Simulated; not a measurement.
Ideal-gas functions of CH₃F₃SSi, SMILES `FC(F)(F)S[SiH3]` at 400 K and 1 bar, from a frequency run at PBE0-D4/def2-TZVP.

Molar mass 132.18 g/mol, point group Cs (symmetry number 1), electronic degeneracy 1, moments of inertia 126.244, 321.325, 354.189 u Å². Harmonic wavenumbers (cm⁻¹, unscaled): 16, 113, 132, 319, 329, 446, 510, 549, 554, 615, 646, 774, 900, 925, 952, 1132, 1174, 1203, 2245, 2260, 2263.

Use S(trans) = R[1.5 ln M + 2.5 ln T − 1.1517]; rotational temperatures θ = 24.2544 K / I; S(rot) = R[ln(√π/σ · √(T³/θAθBθC)) + 1.5]; for each mode x = 1.438777 ν̃/T, S = R[x/(eˣ − 1) − ln(1 − e⁻ˣ)] and H = RT x/(eˣ − 1); 1 cm⁻¹ = 0.0119627 kJ/mol; R = 8.31446 J/(mol·K).

**Question.** By hand: the entropy, in J/(mol·K).

**Answer.** Translation 175.9. Rotation: θ = 0.1921, 0.0755, 0.0685 K, giving 120.7. Vibration, mode by mode: 32.05, 15.86, 14.59, 7.61, 7.38, 5.22, 4.35, 3.89, 3.83, 3.22, 2.95, 2.05, 1.43, 1.33, 1.23, 0.73, 0.65, 0.59, 0.02, 0.02, 0.02, in all 109.1. Electronic 0.0. Sum 405.7 J/(mol·K).

**Question.** By hand: H − E and G − E in kJ/mol, counted from the electronic energy.

**Answer.** Zero-point energy ½ × 18057 × 0.0119627 = 108.0; thermal vibration 20.9; translation, rotation and pV give 4 RT = 13.3. H − E = 142.2 kJ/mol, and G − E = 142.2 − 400 × 405.7/1000 = -20.1 kJ/mol.

Vibration gives 27 % of the entropy, 62.5 J/(mol·K) of it from the modes under 150 cm⁻¹: soft modes count most, and the harmonic formula is weakest for them.

Wall times of runs on this molecule (9 atoms): PBE0-D4/def2-TZVP relaxation, 22 s; PBE0-D4/def2-TZVP vibrational analysis, 2.2 min. They ran on 4 threads of Intel Xeon at 2.6 GHz. The hosts were shared, and the program was a development build.
